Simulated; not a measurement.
Reaction (substitution at a C–C bond): `BNC[CH2][AlH2]` + `BO` → `BO[CH2][AlH2]` + `BNC`

Program: an electronic-structure code. Geometries: PBE0-D4/def2-TZVP. ΔE: electronic, gas phase. CBS: MP2 limit from def2 TZ/QZ plus the TZ coupled-cluster correction, frozen cores. This one scheme is used for every species. DFT in def2-TZVPP. One conformer a species, not always the lowest. Close contacts that the SMILES don't draw, and that count in the energies: Al···N 2.27 Å in `BNC[CH2][AlH2]`.

| level | ΔE (kJ/mol) |
| --- | --- |
| r2SCAN-D4 | 86.1 |
| CCSD(T)/def2-TZVPP | 87.1 |

What does CCSD(T)/CBS give? (An estimate is asked.)

The program gave: +88.0 kJ/mol. The listed levels differ from it by -1.9, -0.9 kJ/mol.

Largest T1 diagnostic among the species: 0.014.

In def2-TZVPP, CCSD(T) changes the Hartree–Fock value by +21.7 kJ/mol (the triples alone add +2.5 kJ/mol) and MP2 changes it by +30.3 kJ/mol. The D4 term adds +10.8 kJ/mol with B3LYP and +5.8 kJ/mol with PBE0; it sums over pairs of atoms, weighted by their polarisabilities, and B3LYP, whose exchange is more repulsive, gets the larger term.

B3LYP here is the variant with VWN-RPA as its local correlation; programs differ in this.

CCSD(T)/CBS has its own doubt, a few kJ/mol and more with outer-core shells, so smaller differences from it don't rank the levels.

Wall-clock times of runs on species here (5 to 14 atoms): PBE0-D4/def2-TZVPP single point (4 runs), 0.65 to 4 s each; CCSD(T)/def2-TZVPP single point (4 runs), 2.5 s to 3.8 min each. They ran on 2 to 4 threads of various Arm Neoverse and Intel Xeon processors (where recorded). Some hosts were shared with other jobs. The program was a development build.
